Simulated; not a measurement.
Reactions of `CC1(F)[SiH2][Se]1`.

Program: an electronic-structure code. Geometries: PBE0-D4/def2-TZVP. ΔE: electronic, gas phase. CBS: MP2 limit from def2 TZ/QZ plus the TZ coupled-cluster correction, frozen cores. This one scheme is used for every species, atoms too. DFT in def2-TZVPP. B3LYP here is the variant with VWN-RPA as its local correlation; programs differ in this. No spin–orbit coupling; open shells (•) take unrestricted orbitals. Spin–orbit coupling would lower the free atoms: a little for C, F, Si; clearly for Se. Bonds to Se are less sure, by a few kJ/mol each and by 10 to 20 or more in all where they break to atoms, as the def2 sets lack core-valence functions. Scalar relativity is left out up to krypton. One conformer a species, not always the lowest.

| reaction | CCSD(T)/CBS(def2) (eV) |
| --- | --- |
| `CC1(F)[SiH2][Se]1` + H₂ → `FC1[SiH2][Se]1` + CH₄ | ? |
| `CC1(F)[SiH2][Se]1` → `FC1[SiH2][Se]1` + `[CH2]` (triplet) | ? |
| `CC1(F)[SiH2][Se]1` + `NB(O)O` → `COB(N)O` + `FC1[SiH2][Se]1` | 0.75 |
| `CC1(F)[SiH2][Se]1` + H₂O → `CC1(O)[SiH2][Se]1` + H–F | -0.10 |
| `CC1(F)[SiH2][Se]1` + `N[SiH2]F` → `CN[SiH2]F` + `FC1[SiH2][Se]1` | 0.63 |
| `CC1(F)[SiH2][Se]1` + H₂O → `OC1(F)[SiH2][Se]1` + CH₄ | 0.32 |
| `CC1(F)[SiH2][Se]1` → 2 C• + F• + 5 H• + Se• + Si• | 36.67 |

Fill in the missing values. (An estimate is asked.)

Computed: `CC1(F)[SiH2][Se]1` + H₂ → `FC1[SiH2][Se]1` + CH₄: -0.49 eV; `CC1(F)[SiH2][Se]1` → `FC1[SiH2][Se]1` + `[CH2]` (triplet): +4.72 eV.

Largest T1 diagnostic: 0.012, for `OC1(F)[SiH2][Se]1`.

Wall times of runs on species here (2 to 11 atoms): PBE0-D4/def2-TZVPP single point (13 runs), 0.05 to 4.7 s each; PBE0-D4/def2-TZVP vibrational analysis (11 runs), 0.15 s to 3.2 min each. They ran on 2 to 4 threads of various AMD EPYC, Arm Neoverse and Intel Xeon processors (where recorded). Some hosts were shared, so the times are rough. The program was a development build.
